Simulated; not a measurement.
GeH2MeEt (C3H10Ge). Charge 0, multiplicity 1. Geometry PBE-D4/def2-SVP, basis def2-TZVP.

| run | HOMO (eV) | LUMO (eV) |
| --- | --- | --- |
| A | -8.14 | 1.35 |
| B | -7.01 | 0.76 |
| C | -7.97 | 1.01 |
| D | -6.64 | 0.25 |
| E | -10.30 | 2.86 |
| F | -6.76 | 0.23 |

Another isomer (singlet) lies 0.41 eV lower at PBE0-D4/def2-TZVP; other spin states weren't run for this one.

**Question.** The runs used BLYP, PBE, PBE0, r2SCAN, r2SCAN0, ωB97X-V. Estimate which is which.

**Answer.** A r2SCAN0 (25 % exact exchange); B r2SCAN (0 % exact exchange); C PBE0 (25 % exact exchange); D BLYP (0 % exact exchange); E ωB97X-V (range-separated); F PBE (0 % exact exchange). Exact exchange lowers occupied and raises empty levels; among semilocal functionals meta-GGAs tend to open the gap a little, and such runs are hard to tell apart. The gap grows from 6.90 eV (BLYP) to 13.17 eV (ωB97X-V).

Run times: 6 timed runs behind this (inputs of 14 atoms) needed 2 to 8 s of wall time each (median 3.6 s), on 4 threads of Arm Neoverse V1. The hosts were shared with other jobs. The program was a development build.
